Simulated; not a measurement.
Isolated molecules relaxed with PBE0-D4/def2-TZVP; ΔE leaves out vibrations. CBS: MP2 limit from def2 TZ/QZ plus the TZ coupled-cluster correction, frozen cores. Functionals use def2-TZVPP. Each species was taken in one conformer, which may not be the lowest.

`OBB[SiH3]` + `C[NH][AlH][F]` → `FBB[SiH3]` + `C[NH][AlH][OH]`  (redistribution)

`OBB[SiH3]`:

Cartesian coordinates in Å:
```
O -1.280 1.696 1.101
B -0.039 1.267 0.757
B 0.314 0.409 -0.621
Si 0.229 -1.599 -0.719
H -1.304 2.158 1.942
H 0.889 1.486 1.509
H 0.702 0.961 -1.613
H 0.084 -2.283 0.595
H -0.993 -1.901 -1.526
H 1.398 -2.195 -1.425
```

`C[NH][AlH][F]`:

Z-matrix (Å, degrees):
```
C
N 1 1.448
H 1 1.096 2 112.3
H 1 1.093 2 110.0 3 119.1
H 1 1.096 2 112.3 3 -121.7
Al 2 1.758 1 127.2 3 -119.0
H 2 1.009 1 112.3 3 61.0
F 6 1.652 2 117.9 1 -180.0
H 6 1.571 2 122.1 1 0.0
```

`FBB[SiH3]`:

Cartesian coordinates in Å:
```
F 0.000 -2.709 0.055
B -0.729 -1.622 0.276
B -0.536 -0.183 -0.534
Si 0.737 1.258 0.060
H -1.558 -1.705 1.154
H -1.200 0.078 -1.498
H 0.119 2.611 0.000
H 1.313 1.059 1.416
H 1.855 1.213 -0.929
```

`C[NH][AlH][OH]`:

```xyz
10

C     0.603    1.035    0.769
N     0.563    0.330   -0.492
Al   -0.465   -1.014   -1.005
O    -1.631   -1.692    0.024
H     0.381    2.104    0.660
H    -0.143    0.624    1.454
H     1.576    0.948    1.269
H     1.240    0.692   -1.148
H    -0.311   -1.610   -2.452
H    -1.812   -1.417    0.920
```

| level | ΔE (kJ/mol) |
| --- | --- |
| LDA (SPW92) | 55.2 |
| PBE0-D4 | 54.0 |
| revPBE | 54.1 |
| LC-ωPBE | 54.4 |

Q: What does CCSD(T)/CBS give? (An estimate is asked.)

A: The calculation gave: +54.4 kJ/mol. The listed levels differ from it by 0.8, -0.4, -0.3, 0.0 kJ/mol.

Largest T1 diagnostic among the species: 0.014.

At CCSD(T), def2-SVP lies +9.0 kJ/mol from the extrapolated value and def2-TZVPP −1.1 kJ/mol. In def2-TZVPP, CCSD(T) changes the Hartree–Fock value by +4.8 kJ/mol (the triples alone add +0.4 kJ/mol) and MP2 changes it by +5.8 kJ/mol.

CCSD(T)/CBS has its own doubt, a few kJ/mol and more with outer-core shells, so smaller differences from it don't rank the levels.

Wall times of runs on species here (9 to 10 atoms): LC-wPBE/def2-TZVPP single point (3 runs), 2.7 to 3.2 s each; PBE0-D4/def2-TZVPP single point (4 runs), 2.9 to 3.1 s each; CCSD(T)/def2-SVP single point (4 runs), 2.8 to 3.5 s each; PBE0-D4/def2-TZVP relaxation (4 runs), 22 s to 1.9 min each; CCSD(T)/def2-TZVPP single point (4 runs), 70 to 91 s each; PBE0-D4/def2-TZVP vibrational analysis (4 runs), 1.8 to 2.2 min each. They ran on 2 threads of Arm Neoverse V1 or Arm Neoverse V2 (where recorded). Some hosts were shared, and the program was a development build.
